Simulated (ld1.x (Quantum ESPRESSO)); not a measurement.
# B (Z = 5): PAW pseudisation with LDA (PZ), scalar-relativistic reference atom.

B, PAW, made with ld1.x (Quantum ESPRESSO) 7.5 (LDA (PZ), scalar-relativistic). Core [He], reference 2s1 2p2. Waves: 2s (bound): rcut 0.30, rcutus 0.40 bohr; 2s channel at 1.5 Ry: rcut 0.30, rcutus 0.40 bohr; 2p (bound): rcut 2.55, rcutus 3.30 bohr; 2p channel at 0.05 Ry: rcut 2.55, rcutus 3.30 bohr; 3d channel at 0.5 Ry: rcut 2.30, rcutus 3.10 bohr; 3d channel at 2.9 Ry: rcut 2.30, rcutus 3.10 bohr. Local part: all-electron potential smoothed inside 2.10 bohr (lloc = -1). Core correction: Bessel-smoothed model core, default radius (core density twice the valence density). Augmentation charge: BESSEL, radius 0.30 bohr.

All-electron outer shells of the reference configuration (LDA (PZ), scalar-relativistic, ld1.x):

```
shell  level (eV)  outermost node (bohr)  outermost maximum (bohr)
   1s     -179.68                      –                      0.21
   2s       -9.85                   0.46                      1.52
   2p       -4.15                      –                      1.53
```

(1) Is a potential produced?

## Answers

(1) No. ld1.x (Quantum ESPRESSO) 7.5 stopped with "run_pseudo: Errors in PS-KS equation": the pseudo-atom solver did not find the valence states with the expected number of nodes, which is the usual sign of a ghost state. The 2s radius of 0.40 bohr lies inside the outermost node of the all-electron wave at 0.46 bohr. Before that it printed "Warning: n=1, l=0 expected 0 nodes, found 1".

Cost: the calculation behind this lasted 0.5 s of wall time on one thread (processor not recorded).
